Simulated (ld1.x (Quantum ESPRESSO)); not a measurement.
# californium: TM pseudisation with PBE, scalar-relativistic reference atom.

The input file (ld1.x (Quantum ESPRESSO) 7.5):

```
&input
   title='Cf', zed=98., rel=1, dft='PBE', iswitch=3,
   config='[Rn] 5f10 6d0 7s1 7p0',
   nld=4, rlderiv=3.55, eminld=-7.0, emaxld=5.0, deld=0.02
 /
 &inputp
   pseudotype=2, tm=.true., lloc=0,
   nlcc=.false.,
   file_pseudopw='Cf.UPF', file_wfcaegen='ae.wfc', file_wfcncgen='nc.wfc', file_beta='beta', file_chi='chi'
 /
4
6P  2  1   6.00   0.00  2.80  2.80  0.0
6D  3  2   0.00   0.00  3.25  3.25  0.0
5F  4  3  10.00   0.00  1.15  1.15  0.0
6S  1  0   2.00   0.00  1.65  1.65  0.0
 &test
   configts(1)='5f10 6s2 6p6 6d0 7s1 7p0'
 /
```

Command:

```bash
ld1.x < Cf.in > Cf.out
```

Output (shortened: banner, matrices, multipoles, cross overlaps and the repeated all-electron block are left out):

```
Program LD1 v.7.5
     --------------------------- All-electron run ----------------------------

     Cf
     scalar relativistic calculation

     atomic number is 98.00
     dft =PBE   lsd =0 sic =0 latt =0  beta=0.20 tr2=1.0E-14
     Exchange-correlation= PBE
                           (   1   4   3   4   0   0   0)
     mesh =1297 r(mesh) = 100.99111 a.u. xmin = -7.00 dx = 0.01250
     1 Ry =  13.60569312 eV, c = 137.03599908

     n l     nl                  e(Ry)          e(Ha)          e(eV)
     1 0     1S 1( 2.00)     -9984.2625     -4992.1312   -135842.8111
     2 0     2S 1( 2.00)     -1913.7349      -956.8674    -26037.6895
     2 1     2P 1( 6.00)     -1548.8048      -774.4024    -21072.5627
     3 0     3S 1( 2.00)      -493.0922      -246.5461     -6708.8610
     3 1     3P 1( 6.00)      -393.3966      -196.6983     -5352.4328
     4 0     4S 1( 2.00)      -130.4772       -65.2386     -1775.2322
     4 1     4P 1( 6.00)       -98.0412       -49.0206     -1333.9181
     3 2     3D 1(10.00)      -315.9384      -157.9692     -4298.5614
     5 0     5S 1( 2.00)       -30.0661       -15.0330      -409.0695
     5 1     5P 1( 6.00)       -19.7557        -9.8779      -268.7906
     4 2     4D 1(10.00)       -68.5487       -34.2744      -932.6532
     6 0     6S 1( 2.00)        -4.6281        -2.3140       -62.9680
     5 2     5D 1(10.00)        -9.7785        -4.8892      -133.0431
     4 3     4F 1(14.00)       -38.3438       -19.1719      -521.6943
     6 1     6P 1( 6.00)        -2.2637        -1.1318       -30.7991
     5 3     5F 1(10.00)        -0.7855        -0.3928       -10.6873
     6 2     6D 1( 0.00)        -0.4734        -0.2367        -6.4409
     7 0     7S 1( 1.00)        -0.6874        -0.3437        -9.3521
     7 1     7P 1( 0.00)        -0.3763        -0.1882        -5.1199

     final scf error:  7.6E-15 reached in  31 iterations

     Etot =  -65891.007901 Ry,  -32945.503950 Ha, -896492.833063 eV

     Ekin =   80037.947962 Ry,   40018.973981 Ha, 1088971.758161 eV
     Encl = -169113.493469 Ry,  -84556.746734 Ha,-2300906.295090 eV
     Eh   =   24244.831184 Ry,   12122.415592 Ha,  329867.732906 eV
     Exc  =   -1060.293578 Ry,    -530.146789 Ha,  -14426.029040 eV

     normalization and overlap integrals

     s(1S/1S) =  1.000000  <r> =   0.0124  <r2> =    0.0002  r(max) =   0.0072
     s(2S/2S) =  1.000000  <r> =   0.0519  <r2> =    0.0032  r(max) =   0.0435
     s(2P/2P) =  1.000000  <r> =   0.0494  <r2> =    0.0030  r(max) =   0.0379
     s(3S/3S) =  1.000000  <r> =   0.1341  <r2> =    0.0206  r(max) =   0.1243
     s(3P/3P) =  1.000000  <r> =   0.1401  <r2> =    0.0228  r(max) =   0.1291
     s(4S/4S) =  1.000000  <r> =   0.2886  <r2> =    0.0939  r(max) =   0.2767
     s(4P/4P) =  1.000000  <r> =   0.3140  <r2> =    0.1119  r(max) =   0.2982
     s(3D/3D) =  1.000000  <r> =   0.1278  <r2> =    0.0191  r(max) =   0.1057
     s(5S/5S) =  1.000000  <r> =   0.5887  <r2> =    0.3874  r(max) =   0.5641
     s(5P/5P) =  1.000000  <r> =   0.6671  <r2> =    0.4994  r(max) =   0.6313
     s(4D/4D) =  1.000000  <r> =   0.3247  <r2> =    0.1211  r(max) =   0.3020
     s(6S/6S) =  1.000000  <r> =   1.3012  <r2> =    1.8937  r(max) =   1.1794
     s(5D/5D) =  1.000000  <r> =   0.7733  <r2> =    0.6790  r(max) =   0.7065
     s(4F/4F) =  1.000000  <r> =   0.3156  <r2> =    0.1159  r(max) =   0.2567
     s(6P/6P) =  1.000000  <r> =   1.6546  <r2> =    3.0922  r(max) =   1.4406
     s(5F/5F) =  1.000000  <r> =   1.1928  <r2> =    1.7844  r(max) =   0.8737
     s(6D/6D) =  1.000000  <r> =   3.0432  <r2> =   11.0387  r(max) =   2.2592
     s(7S/7S) =  1.000000  <r> =   3.5797  <r2> =   14.4053  r(max) =   3.0880
     s(7P/7P) =  1.000000  <r> =   5.0140  <r2> =   28.2324  r(max) =   4.3821

     ------------------------ End of All-electron run ------------------------

     --------------------- Generating NC pseudopotential ---------------------

      Generating local pot.: lloc=0, matching radius rcloc =   1.6500

      Wfc   6P  rcut= 2.829  Using Troullier-Martins method

      Wfc   6D  rcut= 3.287  Using Troullier-Martins method

      Wfc   5F  rcut= 1.150  Using Troullier-Martins method

     ------------------- End of pseudopotential generation -------------------

     Computing logarithmic derivative in   3.56549
     Computing logarithmic derivative in   3.56549
     Computing the partial wave expansion
       no projector for channel:   0
     R is outside the sphere for l=    1 j= 0.00
     R is outside the sphere for l=    2 j= 0.00
     R is outside the sphere for l=    3 j= 0.00

     ---------------------- Testing the pseudopotential ----------------------

     Cf
     scalar relativistic calculation

     atomic number is 98.00   valence charge is 20.00
     dft =PBE   lsd =0 sic =0 latt =0  beta=0.20 tr2=1.0E-14
     mesh =1297 r(mesh) = 100.99111 xmin = -7.00 dx = 0.01250

     n l     nl             e AE (Ry)        e PS (Ry)    De AE-PS (Ry)
     4 3     5F   1(10.00)       -0.78550       -0.78542       -0.00008
     1 0     6S   1( 2.00)       -4.62806       -4.62807        0.00001
     2 1     6P   1( 6.00)       -2.26369       -2.26369       -0.00000
     3 2     6D   1( 0.00)       -0.47340       -0.47340        0.00000
     2 0     7S   1( 1.00)       -0.68737       -0.70623        0.01886  !
     3 1     7P   1( 0.00)       -0.37630       -0.38213        0.00582  !

     eps = 8.8E-16  iter = 19

     Etot =  -65891.007901 Ry,  -32945.503950 Ha, -896492.833063 eV
     Etotps =  -252.986313 Ry,    -126.493157 Ha,   -3442.054142 eV

     Ekin =     182.391611 Ry,      91.195805 Ha,    2481.564287 eV
     Encl =    -522.838655 Ry,    -261.419327 Ha,   -7113.582289 eV
     Ehrt =     229.141095 Ry,     114.570548 Ha,    3117.623423 eV
     Ecxc =     -24.932972 Ry,     -12.466486 Ha,    -339.230359 eV
     Epseu=    -116.747393 Ry,     -58.373697 Ha,   -1588.429204 eV

     ---------------------- End of pseudopotential test ----------------------
```

Generation and configuration tests took about 4.7 s on one core of a shared server CPU.

Transferability test of the new file with ld1.x, input:

```
&input
   title='Cf', zed=98., rel=1, dft='PBE', iswitch=2,
   config='[Rn] 5f10 6d0 7s1 7p0'
 /
 &test
   file_pseudo='Cf.UPF', nconf=8,
   configts(1)='5f10 6s2 6p6 6d0 7s1 7p0',
   configts(2)='5f10 6s2 6p6 6d0 7s2 7p0',
   configts(3)='5f10 6s2 6p6 6d0 7s0 7p0',
   configts(4)='5f9 6s2 6p6 6d0 7s0 7p0',
   configts(5)='5f10 6s2 6p5 6d0 7s2 7p0',
   configts(6)='5f9 6s2 6p6 6d0 7s2 7p0',
   configts(7)='5f9 6s2 6p6 6d1 7s1 7p0',
   configts(8)='5f10 6s2 6p6 6d1 7s0 7p0'
 /
```

```bash
ld1.x < Cf.test.in > Cf.test.out
```

Pseudopotential blocks of its output, shortened (energy terms left out; the distinct warnings before each block abridged to one line each):

```
     ---------------------- Testing the pseudopotential ----------------------

     n l     nl             e AE (Ry)        e PS (Ry)    De AE-PS (Ry)
     4 3     5F   1(10.00)       -0.78550       -0.78542       -0.00008
     1 0     6S   1( 2.00)       -4.62806       -4.62807        0.00001
     2 1     6P   1( 6.00)       -2.26369       -2.26369       -0.00000
     3 2     6D   1( 0.00)       -0.47340       -0.47340        0.00000
     2 0     7S   1( 1.00)       -0.68737       -0.70623        0.01886  !
     3 1     7P   1( 0.00)       -0.37630       -0.38213        0.00582  !

     eps = 1.7E-15  iter = 16

     Etot =  -65891.007901 Ry,  -32945.503950 Ha, -896492.833063 eV
     Etotps =  -252.986312 Ry,    -126.493156 Ha,   -3442.054130 eV

     ---------------------- End of pseudopotential test ----------------------

          ---------------------- Testing the pseudopotential ----------------------

     n l     nl             e AE (Ry)        e PS (Ry)    De AE-PS (Ry)
     4 3     5F   1(10.00)       -0.29874       -0.28884       -0.00989  !
     1 0     6S   1( 2.00)       -4.13769       -4.12781       -0.00987  !
     2 1     6P   1( 6.00)       -1.77423       -1.76535       -0.00889  !
     3 2     6D   1( 0.00)       -0.05583       -0.05097       -0.00486
     2 0     7S   1( 2.00)       -0.29192       -0.30135        0.00943  !
     3 1     7P   1( 0.00)       -0.06403       -0.06425        0.00022

     eps = 1.6E-15  iter = 26

     Etot =  -65891.492463 Ry,  -32945.746231 Ha, -896499.425864 eV
     Etotps =  -253.485186 Ry,    -126.742593 Ha,   -3448.841655 eV
     dEtot_ae =      -0.484562 Ry
     dEtot_ps =      -0.498874 Ry,   Delta E=       0.014312 Ry

     ---------------------- End of pseudopotential test ----------------------

          ---------------------- Testing the pseudopotential ----------------------

     n l     nl             e AE (Ry)        e PS (Ry)    De AE-PS (Ry)
     4 3     5F   1(10.00)       -1.34745       -1.36031        0.01287  !
     1 0     6S   1( 2.00)       -5.19505       -5.20781        0.01275  !
     2 1     6P   1( 6.00)       -2.82602       -2.83696        0.01094  !
     3 2     6D   1( 0.00)       -0.96384       -0.97165        0.00781  !
     2 0     7S   1( 0.00)       -1.13041       -1.16176        0.03135  !
     3 1     7P   1( 0.00)       -0.72983       -0.74601        0.01618  !

     eps = 2.4E-15  iter = 18

     Etot =  -65890.101705 Ry,  -32945.050853 Ha, -896480.503641 eV
     Etotps =  -252.054778 Ry,    -126.027389 Ha,   -3429.379960 eV
     dEtot_ae =       0.906196 Ry
     dEtot_ps =       0.931534 Ry,   Delta E=      -0.025339 Ry

     ---------------------- End of pseudopotential test ----------------------

          ---------------------- Testing the pseudopotential ----------------------

     n l     nl             e AE (Ry)        e PS (Ry)    De AE-PS (Ry)
     4 3     5F   1( 9.00)       -2.41482       -2.42049        0.00567  !
     1 0     6S   1( 2.00)       -6.23227       -6.23854        0.00626  !
     2 1     6P   1( 6.00)       -3.77918       -3.79313        0.01395  !
     3 2     6D   1( 0.00)       -1.71671       -1.72155        0.00483
     2 0     7S   1( 0.00)       -1.75921       -1.80816        0.04895  !
     3 1     7P   1( 0.00)       -1.24157       -1.27479        0.03322  !

     eps = 7.0E-15  iter = 25

     Etot =  -65888.227960 Ry,  -32944.113980 Ha, -896455.010036 eV
     Etotps =  -250.174613 Ry,    -125.087306 Ha,   -3403.799011 eV
     dEtot_ae =       2.779941 Ry
     dEtot_ps =       2.811699 Ry,   Delta E=      -0.031758 Ry

     ---------------------- End of pseudopotential test ----------------------

          Warning: n=2, l=1 expected 0 nodes, found 1
     ---------------------- Testing the pseudopotential ----------------------

     n l     nl             e AE (Ry)        e PS (Ry)    De AE-PS (Ry)
     4 3     5F   1(10.00)       -1.08154       -1.06936       -0.01218  !
     1 0     6S   1( 2.00)       -4.92806       -4.91579       -0.01227  !
     2 1     6P   1( 5.00)       -2.52436       -2.51511       -0.00925  !
     3 2     6D   1( 0.00)       -0.62110       -0.61366       -0.00744  !
     2 0     7S   1( 2.00)       -0.79114       -0.80922        0.01808  !
     3 1     7P   1( 0.00)       -0.43248       -0.43814        0.00566  !

     eps = 3.6E-15  iter = 26

     Etot =  -65889.356573 Ry,  -32944.678287 Ha, -896470.365608 eV
     Etotps =  -251.354324 Ry,    -125.677162 Ha,   -3419.849804 eV
     dEtot_ae =       1.651328 Ry
     dEtot_ps =       1.631988 Ry,   Delta E=       0.019340 Ry

     ---------------------- End of pseudopotential test ----------------------

          ---------------------- Testing the pseudopotential ----------------------

     n l     nl             e AE (Ry)        e PS (Ry)    De AE-PS (Ry)
     4 3     5F   1( 9.00)       -1.19258       -1.16690       -0.02568  !
     1 0     6S   1( 2.00)       -5.00545       -4.98165       -0.02380  !
     2 1     6P   1( 6.00)       -2.56854       -2.55609       -0.01245  !
     3 2     6D   1( 0.00)       -0.62831       -0.61625       -0.01206  !
     2 0     7S   1( 2.00)       -0.79279       -0.81212        0.01934  !
     3 1     7P   1( 0.00)       -0.43317       -0.43911        0.00595  !

     eps = 2.6E-15  iter = 27

     Etot =  -65890.758847 Ry,  -32945.379423 Ha, -896489.444512 eV
     Etotps =  -252.772230 Ry,    -126.386115 Ha,   -3439.141386 eV
     dEtot_ae =       0.249054 Ry
     dEtot_ps =       0.214083 Ry,   Delta E=       0.034971 Ry

     ---------------------- End of pseudopotential test ----------------------

          ---------------------- Testing the pseudopotential ----------------------

     n l     nl             e AE (Ry)        e PS (Ry)    De AE-PS (Ry)
     4 3     5F   1( 9.00)       -1.09371       -1.08818       -0.00553  !
     1 0     6S   1( 2.00)       -4.90291       -4.89619       -0.00672  !
     2 1     6P   1( 6.00)       -2.47507       -2.47684        0.00177
     3 2     6D   1( 1.00)       -0.56766       -0.56387       -0.00379
     2 0     7S   1( 1.00)       -0.74829       -0.77293        0.02464  !
     3 1     7P   1( 0.00)       -0.40721       -0.41652        0.00931  !

     eps = 8.4E-15  iter = 16

     Etot =  -65890.586375 Ry,  -32945.293188 Ha, -896487.097919 eV
     Etotps =  -252.569592 Ry,    -126.284796 Ha,   -3436.384358 eV
     dEtot_ae =       0.421525 Ry
     dEtot_ps =       0.416721 Ry,   Delta E=       0.004805 Ry

     ---------------------- End of pseudopotential test ----------------------

          ---------------------- Testing the pseudopotential ----------------------

     n l     nl             e AE (Ry)        e PS (Ry)    De AE-PS (Ry)
     4 3     5F   1(10.00)       -0.71574       -0.72842        0.01268  !
     1 0     6S   1( 2.00)       -4.55383       -4.56474        0.01091  !
     2 1     6P   1( 6.00)       -2.19493       -2.20444        0.00951  !
     3 2     6D   1( 1.00)       -0.43177       -0.43709        0.00532  !
     2 0     7S   1( 0.00)       -0.65501       -0.67784        0.02283  !
     3 1     7P   1( 0.00)       -0.35854       -0.36728        0.00874  !

     eps = 1.4E-15  iter = 21

     Etot =  -65890.789390 Ry,  -32945.394695 Ha, -896489.860071 eV
     Etotps =  -252.749374 Ry,    -126.374687 Ha,   -3438.830423 eV
     dEtot_ae =       0.218511 Ry
     dEtot_ps =       0.236938 Ry,   Delta E=      -0.018427 Ry

     ---------------------- End of pseudopotential test ----------------------
```
